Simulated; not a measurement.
B3LYP has the VWN-RPA correlation part, as in Gaussian. 

# adamantane-like cage (HSi)3(benzylSi)O6 (charge 0, multiplicity 1)

All values below come from an electronic-structure code with B3LYP-D3(BJ)/def2-SVP.

```yaml
HOMO: -6.73 eV
dipole_moment: 0.84 D
LUMO: -0.39 eV
HOMO–LUMO gap: 6.34 eV
total_energy: -51208.65 eV
```

```xyz
27

Si    -1.0756     0.5687    -0.3685
Si    -1.2373    -1.2916    -2.5433
Si    -3.5811     0.0977    -1.6795
Si    -2.4334    -1.9324    -0.0269
O     -0.3630    -0.1234    -1.7248
O     -2.5477     1.1717    -0.9149
O     -1.4819    -0.7224     0.6285
O     -3.8100    -1.1584    -0.5928
O     -1.6209    -2.4539    -1.3976
O     -2.6940    -0.5605    -2.9408
H     -0.5325    -1.8374    -3.7051
H     -4.8345     0.7154    -2.1178
H     -2.7281    -3.0141     0.9151
C      0.0129     1.8049     0.4639
C      1.2952     1.1384     0.9060
C      1.3819     0.5182     2.1613
C      2.5486    -0.1424     2.5510
C      3.6457    -0.2005     1.6870
C      3.5646     0.4039     0.4295
C      2.3971     1.0640     0.0413
H     -0.5407     2.2288     1.3168
H      0.2040     2.6255    -0.2457
H      0.5224     0.5489     2.8358
H      2.5998    -0.6158     3.5345
H      4.5590    -0.7169     1.9914
H      4.4149     0.3600    -0.2555
H      2.3348     1.5235    -0.9485
```
